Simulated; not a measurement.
CH$_{3}$BCl$_{2}$ (`CB(Cl)Cl`). The species carries charge 0 and has multiplicity 1.

```xyz
7

C     0.067   -0.754   -0.032
B    -0.021    0.794    0.030
Cl   -0.208    1.750   -1.425
Cl    0.011    1.644    1.560
H    -0.956   -1.149    0.028
H     0.489   -1.111   -0.972
H     0.618   -1.175    0.811
```

Question: What are the harmonic wavenumbers in cm⁻¹ at PBE0-D4/def2-TZVP (finite differences of forces, unscaled)? (Best estimate.)

Answer: The calculation gave: 44, 272, 284, 398, 548, 792, 838, 1040, 1113, 1335, 1436, 1454, 3038, 3115, 3158.

Question: Is this a minimum?

Answer: Yes, all 15 modes are real.

Question: Give the ideal-gas thermochemistry at 298.15 K and 1 bar (rigid rotor, harmonic oscillator; point group Cs, symmetry number 1).

Answer: Zero-point energy 112.8 kJ/mol; H(298) − E = 129.2 kJ/mol; entropy 319.7 J/(mol·K), of which translation 165.9, rotation 110.9, vibration 42.9; G(298) − E = 33.9 kJ/mol. Modes under 100 cm⁻¹ are hindered rotations or soft bends, so the harmonic entropy is rough.

Question: Rotational constants (cm⁻¹)?

Answer: 0.2011, 0.1039, 0.0694.

Wall times of runs on this molecule (7 atoms): PBE0-D4/def2-TZVP relaxation, 51 s; PBE0-D4/def2-TZVP vibrational analysis, 52 s. They ran on 4 threads of Arm Neoverse V1. The hosts were shared with other jobs. The program was a development build.
